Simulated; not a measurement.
Trial structure: Al(Me)3(OH2), multiplicity 5.

```xyz
16

Al     0.1231    -0.0726    -0.1387
C      1.1175     1.3822    -0.9405
H      1.7950     0.9809    -1.7049
H      1.7506     1.9874    -0.2918
H      0.4852     2.1238    -1.4874
C      1.1226    -1.1502     1.3395
H      1.4223    -0.5648     2.1916
H      1.9946    -1.5878     0.9513
H      0.4888    -1.9187     1.8140
C     -1.3390    -1.0339    -1.1402
H     -1.9442    -0.4001    -1.7232
H     -2.0342    -1.6450    -0.5433
H     -0.9202    -1.7444    -1.8482
O     -1.1511     0.9384     1.0450
H     -2.0877     0.9998     0.9158
H     -0.8231     1.7050     1.5610
```
Charge 0, spin multiplicity 5.

Calculation: PBE0/def2-TZVP, unrestricted as run.

The run did not converge; its last values are not results. Cause: geometry relaxation did not converge after 150 steps: max|allowed force component| = 5.69e-2 eV/Å (threshold 4.0e-3). The molecule, normally a closed-shell singlet, came apart as a quintet: two of the three Al–C bonds broke, and when the run stopped one methyl group was still drifting away from the remaining Al(Me)(OH2) fragment, while the other sat loosely against a hydrogen of its water ligand.

It made 150 energy evaluations.
